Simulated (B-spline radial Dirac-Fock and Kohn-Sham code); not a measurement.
**How the binding energies of U⁵⁷⁺ add up**

System: the U⁵⁷⁺ ion, [Ar] 3d10 4s2 4p5; nuclear rms radius 5.8571 fm (A = 238).

Calculated with a radial atomic solver, using Dirac-Fock energy differences between relaxed states, corrected for Breit and QED terms. No correlation. Energies are counted from the vacuum level. Not every subshell is listed.

All terms are in eV, carry their sign (relaxation lowers the binding energy) and add up to the binding energy; ⟨r⟩ is the mean radius of the orbital in the initial state.

```tsv
subshell	−ε (Koopmans)	relaxation	Breit	self-energy	vacuum polarisation	binding energy	⟨r⟩ (bohr)
1s	119709.0	-64.24	-482.66	-341.32	85.14	118906.0	0.014
2s	25178.1	-24.69	-61.23	-55.93	13.43	25049.7	0.056
2p1/2	24375.9	-29.92	-99.49	-4.91	1.56	24243.1	0.046
3s	8719.1	-5.40	-13.51	-13.59	3.24	8689.8	0.145
3p1/2	8364.4	-6.31	-21.75	-1.57	0.42	8335.2	0.136
3d3/2	6892.7	-6.81	-9.98	0.83	-0.14	6876.6	0.132
3d5/2	6704.1	-6.21	-6.85	0.35	-0.13	6691.3	0.137
4s	4156.6	-0.67	-4.51	-4.50	1.08	4148.0	0.290
4p	3785.3	-0.68	-4.80	-0.50	0.02	3779.3	0.310
```

For the deepest level, K (1s), the Breit terms make up -0.406 % of the binding energy, QED -0.215 % and orbital relaxation -0.054 %.

Spin-orbit splittings: 3d 185.3 eV.

Going to the tabulated ground configuration of the next ion removes an electron from N2,3 (4p), computed at 3779.3 eV. NIST lists 3675 ± 6 eV as the ionisation energy of this species (theoretical), -104.32 eV from the computed value. Where a p, d or f shell is open in either ion the computed value averages over both j values and all terms, while the table refers to the lowest levels; that difference holds spin-orbit splitting (largest in heavy or highly charged ions), term energies where several electrons share open shells, and correlation, and it can reach 10 % or more.
